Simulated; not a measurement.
A set of 12 reactions (substitution), with CCSD(T)/CBS values in kJ/mol:

```
                                                                                             reaction     ΔE
                            `C[SiH](C)P` + `[OH][Al]1[CH2][NH]1` → `C[O][Al]1[CH2][NH]1` + `C[SiH2]P`  107.1
                          `C[SiH](C)P` + `C[NH][GeH]([OH])[Cl]` → `C[NH][GeH]([Cl])[O]C` + `C[SiH2]P`  101.6
                                                `CO[SiH](C)[SeH]` + H₂Se → `C[SeH]` + `CO[SiH2][SeH]`   66.4
                                             `BN([SiH2]Cl)c1ccccc1` + HI → `Ic1ccccc1` + `BN[SiH2]Cl`  -14.7
                                         `C[SiH](C)P` + `N[Si](N)(F)F` → `CN[Si](N)(F)F` + `C[SiH2]P`   85.9
              `C[O][W](=[O])([OH])=[S]` + `C[S][Sn][SH]` → `C[S][Sn][S]C` + `[O]=[W]([OH])([OH])=[S]`   -7.5
                       `C[O][W]([NH2])(=[O])=[O]` + `C1=CN1` → `CN1C=C1` + `[NH2][W](=[O])(=[O])[OH]`  -29.6
                             `CO[SiH](C)[SeH]` + `CO[Si](F)(F)S` → `CO[Si](F)(F)SC` + `CO[SiH2][SeH]`   70.5
`C[O][W](=[O])([OH])=[S]` + `[F][AlH][NH][SiH3]` → `C[N]([SiH3])[AlH][F]` + `[O]=[W]([OH])([OH])=[S]`    5.7
                                 `C[SiH](C)P` + `CO[SiH2]S[SiH2]O` → `CO[SiH2]S[SiH2]OC` + `C[SiH2]P`  115.9
                       `C[O][W]([NH2])(=[O])=[O]` + `NC(O)O` → `CNC(O)O` + `[NH2][W](=[O])(=[O])[OH]`  -12.3
                          `[CH3][Ga]([Cl])[N]=C=O` + `[SH][InH2]` → `C[S][InH2]` + `O=C=[N][GaH][Cl]`   69.1
```

Gas-phase electronic energies from the program, PBE0-D4/def2-TZVP geometries. CBS: MP2 limit from def2 TZ/QZ plus the TZ coupled-cluster correction, frozen cores. DFT in def2-TZVPP. B3LYP here is the variant with VWN-RPA as its local correlation; programs differ in this. def2 core potentials past Kr. For Ga, Ge, I, In, Se, Sn, W outer-core shells are correlated without core-valence functions, which leaves a few kJ/mol of doubt a bond. Scalar relativity is left out up to krypton. Each species was taken in one conformer, which may not be the lowest.

(1) Give the mean, mean absolute and largest difference (level minus CCSD(T)/CBS, kJ/mol) for: PBE-D4, r2SCAN-D4, B3LYP-D4, ωB97X-V, ωB97M-V, PBE, r2SCAN, B3LYP, MP2/def2-TZVPP, SCS-MP2/def2-TZVPP, CCSD(T)/def2-TZVPP, MP2/def2-QZVPP, SCS-MP2/def2-QZVPP, MP2/CBS(def2). (An estimate is asked.)

The largest T1 diagnostic in the set is 0.023, for `[O]=[W]([OH])([OH])=[S]` (customary mark 0.02).

CCSD(T)/CBS is a level of theory with its own doubt, and the functionals carry their triple-zeta basis error, so these figures describe this set and don't rank the functionals.

Results:

(1) Computed: 
| level | mean | mean absolute | largest |
| --- | --- | --- | --- |
| PBE-D4 | -1.5 | 3.1 | -6.9 |
| r2SCAN-D4 | 1.0 | 1.8 | 5.0 |
| B3LYP-D4 | -1.2 | 5.9 | -10.2 |
| ωB97X-V | -1.7 | 4.7 | -8.9 |
| ωB97M-V | 0.3 | 2.1 | 8.0 |
| PBE | -2.6 | 3.6 | -7.6 |
| r2SCAN | 0.5 | 1.6 | -3.1 |
| B3LYP | -2.7 | 7.6 | -15.1 |
| MP2/def2-TZVPP | 1.5 | 2.5 | 5.1 |
| SCS-MP2/def2-TZVPP | -1.3 | 3.7 | -6.4 |
| CCSD(T)/def2-TZVPP | 0.2 | 3.0 | 5.1 |
| MP2/def2-QZVPP | 1.3 | 3.2 | 7.0 |
| SCS-MP2/def2-QZVPP | -1.4 | 2.7 | -5.6 |
| MP2/CBS(def2) | 1.3 | 4.4 | 8.7 |

Wall-clock times of runs on species here (2 to 19 atoms): PBE-D4/def2-TZVPP single point (36 runs), 0.4 to 16 s each on 2 to 4 threads, plus one NVIDIA H100 GPU for 8 of the runs; B3LYP-D4/def2-TZVPP single point (36 runs), 0.4 to 19 s each on 2 to 4 threads, plus one NVIDIA H100 GPU for 8 of the runs; CCSD(T)/def2-QZVPP single point (4 runs), 2.6 to 21 s each on 2 threads, plus one NVIDIA H100 GPU for 2 of the runs; wB97M-V/def2-TZVPP single point (36 runs), 1.2 to 32 s each on 2 to 4 threads, plus one NVIDIA H100 GPU for 8 of the runs; PBE0-D4/def2-TZVP relaxation (36 runs), 2 s to 3.3 min each on 2 to 4 threads, plus one NVIDIA H100 GPU for 10 of the runs; PBE0-D4/def2-TZVP vibrational analysis (24 runs), 3.6 s to 6.4 min each on 2 to 4 threads, plus one NVIDIA H100 GPU for 2 of the runs. They ran on various AMD EPYC, Arm Neoverse and Intel Xeon processors (where recorded). Some hosts and some GPUs were shared, and the program was a development build.
